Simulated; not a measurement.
Reactions of `C[CH2][AlH][SH]`.

Gas-phase electronic energies from the program, PBE0-D4/def2-TZVP geometries. CCSD(T)/CBS adds triple-zeta CCSD(T) − MP2 to the extrapolated MP2 energy (def2 sets, frozen cores). This one scheme is used for every species. DFT in def2-TZVPP. Elements past krypton have def2 core potentials. For Br, Ge, In, Sn outer-core shells are correlated without core-valence functions, which leaves a few kJ/mol of doubt a bond. Scalar relativity is left out up to krypton. One conformer a species, not always the lowest.

| reaction | HF/CBS(def2) (kJ/mol) | r2SCAN-D4 (kJ/mol) |
| --- | --- | --- |
| `C[CH2][AlH][SH]` + `[F][In]([F])[O][SiH3]` → `[SiH3][AlH][SH]` + `CC[O][In]([F])[F]` | 182 | 150 |
| `C[CH2][AlH][SH]` + SiH₄ → `[SiH3][AlH][SH]` + `CC` | -19 | -21 |
| `C[CH2][AlH][SH]` + `C=C(C)CCC` → `C=C(C)C(CC)CC` + `[AlH2][SH]` | 33 | 29 |
| `C[CH2][AlH][SH]` + `F[SiH2]C(F)[SiH3]` → `F[CH]([SiH3])[AlH][SH]` + `CC[SiH2]F` | -13 | -15 |
| `C[CH2][AlH][SH]` + `[OH][In]([Cl])[Br]` → `C[CH2][AlH][Br]` + `[OH][In]([SH])[Cl]` | -10 | -12 |
| `C[CH2][AlH][SH]` + `F[SiH2][SnH3]` → `[CH3][SnH2][SiH2]F` + `[CH3][AlH][SH]` | -38 | -41 |
| `C[CH2][AlH][SH]` + `C=N[SiH2]N` → `C=[N][AlH][CH2]C` + `N[SiH2]S` | 31 | 25 |
| `C[CH2][AlH][SH]` + H₂ → `[AlH2][SH]` + `CC` | -62 | -27 |
| `C[CH2][AlH][SH]` + `[OH][GeH3]` → `CC[O][GeH3]` + `[AlH2][SH]` | 52 | 70 |
| `C[CH2][AlH][SH]` + `[BH2][GeH2][CH3]` → `[BH2][GeH]([CH3])[CH3]` + `[CH3][AlH][SH]` | -41 | -46 |

Task: Give the CCSD(T)/CBS values in the same order. (Best estimate.)

Result: the program gave: 162, -17, 23, -14, -13, -46, 31, -29, 71, -45 kJ/mol.

Largest T1 diagnostic: 0.017, for `CC[O][In]([F])[F]`.

Wall-clock times of runs on species here (2 to 24 atoms): PBE0-D4/def2-TZVPP single point (26 runs), 0.05 to 8.5 s each on 2 to 4 threads, plus one NVIDIA H100 GPU for 2 of the runs; PBE0-D4/def2-TZVP vibrational analysis (19 runs), 0.15 s to 6.4 min each on 2 to 4 threads, plus one NVIDIA H100 GPU for one of the runs. They ran on various AMD EPYC, Arm Neoverse and Intel Xeon processors (where recorded). Some hosts and some GPUs were shared, and the program was a development build.
